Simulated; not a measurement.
Reactions of CH6B3F, SMILES `BCB(B)F`.

Calculated with an electronic-structure code (gas phase, PBE0-D4/def2-TZVP geometries, no zero-point term in ΔE). CCSD(T)/CBS adds triple-zeta CCSD(T) − MP2 to the extrapolated MP2 energy (def2 sets, frozen cores). This one scheme is used for every species. Functionals use def2-TZVPP. For Ge outer-core shells are correlated without core-valence functions, which leaves a few kJ/mol of doubt a bond. Scalar relativity is left out up to krypton. Each species was taken in one conformer, which may not be the lowest.

```json
{"reaction": "`BCB(B)F` + `BCCO` → `BCC(B)O` + `BB(C)F`", "HF/CBS(def2) (kJ/mol)": "27", "PBE0-D4 (kJ/mol)": "21", "ωB97X-V (kJ/mol)": "20", "B2PLYP (kJ/mol)": "22"}
{"reaction": "`BCB(B)F` + H₂O → `BCB(O)F` + BH₃", "HF/CBS(def2) (kJ/mol)": "-178", "PBE0-D4 (kJ/mol)": "-154", "ωB97X-V (kJ/mol)": "-161", "B2PLYP (kJ/mol)": "-165"}
{"reaction": "`BCB(B)F` + CH₄ → `BB(C)F` + `BC`", "HF/CBS(def2) (kJ/mol)": "9", "PBE0-D4 (kJ/mol)": "18", "ωB97X-V (kJ/mol)": "16", "B2PLYP (kJ/mol)": "16"}
{"reaction": "`BCB(B)F` + `[OH][GeH3]` → `B[O][GeH3]` + `BCBF`", "HF/CBS(def2) (kJ/mol)": "-181", "PBE0-D4 (kJ/mol)": "-166", "ωB97X-V (kJ/mol)": "-170", "B2PLYP (kJ/mol)": "-178"}
```

(1) Give the CCSD(T)/CBS values in the same order. (Best estimate.)

Largest T1 diagnostic: 0.013, for `B[O][GeH3]`.

## Answers

(1) The program gave: 21, -158, 18, -172 kJ/mol.

Wall-clock times of runs on species here (3 to 13 atoms): PBE0-D4/def2-TZVPP single point (12 runs), 0.2 to 4 s each; PBE0-D4/def2-TZVP vibrational analysis (11 runs), 0.8 s to 3.6 min each. They ran on 2 to 4 threads of various AMD EPYC, Arm Neoverse and Intel Xeon processors (where recorded). Some hosts were shared with other jobs. The program was a development build.
